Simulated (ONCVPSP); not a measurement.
## Pseudopotentials across the periodic table

Generated with ld1.x 7.5 (TM, RRKJ, ultrasoft, PAW), atompaw 4.2 or ONCVPSP 4.0.1. The cutoff is in Ry: for ld1.x and atompaw files where the sum of valence levels is converged to 10 mRy in a Bessel basis, for ONCV files where the hardest occupied wave has 1 mHa per electron of residual kinetic energy. The error is the largest all-electron minus pseudo excitation energy over each file’s own four to seven test configurations (ionisations up to +4, promotions, holes and added fractions of an electron), all of which were solved. The labels leave out finer settings (local radius, basis sizes, second energies), which also bear on the numbers. Spin-polarised tests are not counted. The rows are a selection from randomly drawn settings: files with unsolved tests, undetermined cutoffs or missed reference levels are left out.

A true bound ghost makes a file unfit for plane-wave use even where its test errors are small: the radial tests pick states by their node count and pass the ghost by.

```csv
element,potential,cutoff (Ry),largest error (meV),bound ghosts
C,"ONCV, LDA (Perdew-Wang 92), scalar-relativistic, rc 1.30/2.20/2.30 (spd), local s, core correction yes, reference 2s2 2p2, qcut 6/7.7/3.8, projectors 0/2/2",31,+569,none
Si,"ONCV, PBE, scalar-relativistic, rc 1.15/0.80/0.90 (spd), local smoothed, core correction yes, reference 2s2 2p6 3s2 3p2, qcut 8.6/16.7/12.4, projectors 2/2/2",221,+2.3,none
Mn,"ONCV, BLYP, scalar-relativistic, rc 1.15/1.15/1.65 (spd), local smoothed, core correction no, reference 3s2 3p6 3d5 4s1, qcut 10.8/10.1/11.4, projectors 2/2/2",86,+36,none
Cu,"ONCV, revPBE, scalar-relativistic, rc 0.75/0.65/1.05 (spd), local smoothed, core correction yes, reference 3s2 3p6 3d10, qcut 7.4/10.7/12.9, projectors 1/1/1",617,+498,none
Br,"ONCV, PBEsol, scalar-relativistic, rc 1.55/1.20/1.05 (spd), local d, core correction no, reference 3d10 4s2 4p5, qcut 4.5/6.7/16.1, projectors 3/2/0",206,-620,"s, p"
Ba,"ONCV, LDA (Perdew-Zunger), scalar-relativistic, rc 3.60/3.60/3.94 (spd), local smoothed, core correction yes, reference 5s2 5p6 6s1.5 6p0.5, qcut 3.9/5.8/3.8, projectors 2/2/3",9,-373,none
Yb,"ONCV, LDA (Perdew-Zunger), scalar-relativistic, rc 2.00/2.30/2.00 (spd), local smoothed, core correction no, reference 5s2 5p6 5d1 6s1 6p1, qcut 6.6/7.5/5.3, projectors 2/2/2",27,-34,none
Pa,"ONCV, PBE, scalar-relativistic, rc 2.80/2.65/4.00/2.00 (spdf), local smoothed, core correction yes, reference 5f2 6s2 6p6 6d1 7s1.5, qcut 4.3/4.1/3.8/8.6, projectors 2/2/2/2",56,-12,none
Pa,"ONCV, PBE, scalar-relativistic, rc 2.20/3.35/1.40/1.20 (spdf), local f, core correction yes, reference 5d10 5f2 6s2 6p6 6d1 7s1.5 7p0.5, qcut 5.3/5/12.5/9.5, projectors 2/2/3/0",141,-6.9,"s, p"
```

(1) Fill in the row for Ag: ONCV, PBE, scalar-relativistic, rc 1.35/1.00/1.25 (spd), local smoothed, core correction no, reference 4s2 4p6 4d9.5, qcut 10.4/9.5/8.6, projectors 2/1/2.

Answers

(1) cutoff 86 Ry, largest error -73 meV, bound ghosts: none.

Time and hardware: 10 timed runs behind this took 2.6 to 9.1 s of wall time each (median 4.9 s), on one thread (processor not recorded).
